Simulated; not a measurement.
Charge is removed step by step from the 7s down level of neutral moscovium, starting from [Rn] 5f14 6d10 7s(up 1, down 1) 7p3. Calculated with a radial shooting solver on a logarithmic mesh with Libxc functionals: scalar-relativistic Kohn-Sham, BLYP, spin-polarised, spherical densities, point nucleus; open shells are filled with parallel spins first (spin-orbit coupling, left out, can overturn this in heavy ions).

| removed (e) | E - E(0) (eV) | eigenvalue (eV) | E minus straight line (eV) |
|---|---|---|---|
| 0 | 0.000 | -18.091 | 0.000 |
| 0.125 | 2.322 | -19.084 | -0.458 |
| 0.25 | 4.769 | -20.102 | -0.791 |
| 0.375 | 7.345 | -21.142 | -0.995 |
| 0.5 | 10.052 | -22.202 | -1.067 |
| 0.625 | 12.893 | -23.282 | -1.006 |
| 0.75 | 15.869 | -24.378 | -0.810 |
| 0.875 | 18.984 | -25.490 | -0.475 |
| 1 | 22.239 | -26.618 | 0.000 |

Removing the whole electron costs 22.239 eV by Delta-SCF, against 18.091 eV from minus the eigenvalue at the starting occupation. Slater's transition state (half an electron removed) gives 22.202 eV. Integrating minus the eigenvalue over the occupation (Janak's theorem) gives 22.253 eV. In this scalar-relativistic scheme the density is built from large components alone, so the theorem holds only approximately. The mean slope of the eigenvalue, de/dn, is 8.53 eV per electron.

Time and hardware: 9 timed runs behind this took 0.54 to 0.55 s of wall time each (median 0.54 s), on one thread (processor not recorded).
